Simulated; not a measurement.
Species: neutral moscovium. Configuration: [Rn] 5f14 6d10 7s2 7p3 (a chosen configuration; the ground configuration is not known). Calculated with a radial shooting solver on a logarithmic mesh with Libxc functionals: scalar-relativistic Kohn-Sham, PBEsol, spin-polarised, spherical densities, finite nucleus; open shells are filled with parallel spins first (spin-orbit coupling, left out, can overturn this in heavy ions); Fermi nuclear charge, rms radius 6.1 fm (estimated from 0.836 A^(1/3) + 0.57 fm).

Radial electron density D(r) = 4 pi r^2 rho(r):

```
   r/bohr * D(r) (the largest magnitude, 244, reaches the edge; | marks zero)
0.0009719 |                 *
 0.001349 |                      *
 0.001858 |                             *
 0.002559 |                                   *
 0.003524 |                                       *
 0.004853 |                                         *
 0.006683 |                                       *
 0.009277 |                                   *
  0.01278 |                                  *
  0.01759 |                                        *
  0.02423 |                                                   *
  0.03337 |                                                     *
  0.04595 |                                            *
  0.06328 |                                             *
  0.08784 |                                                      *
    0.121 |                                          *
   0.1666 |                                      *
   0.2294 |                                        *
   0.3159 |                     *
   0.4351 |                 *
    0.604 |              *
   0.8318 |       *
    1.145 |    *
    1.577 | *
    2.172 |*
    2.992 *
    4.153 *
    5.719 *
    7.876 *
    10.85 *
```

D(r) has 5 maxima, at r = 0.00478, 0.0296, 0.0871, 0.203, 0.468 bohr, and minima at 0.0116, 0.0531, 0.148, 0.386 bohr, inside which lie 1.77, 10.48, 30.18, 62.90 electrons.

Timing: the calculation behind this took 0.39 s of wall time on one thread (processor not recorded).
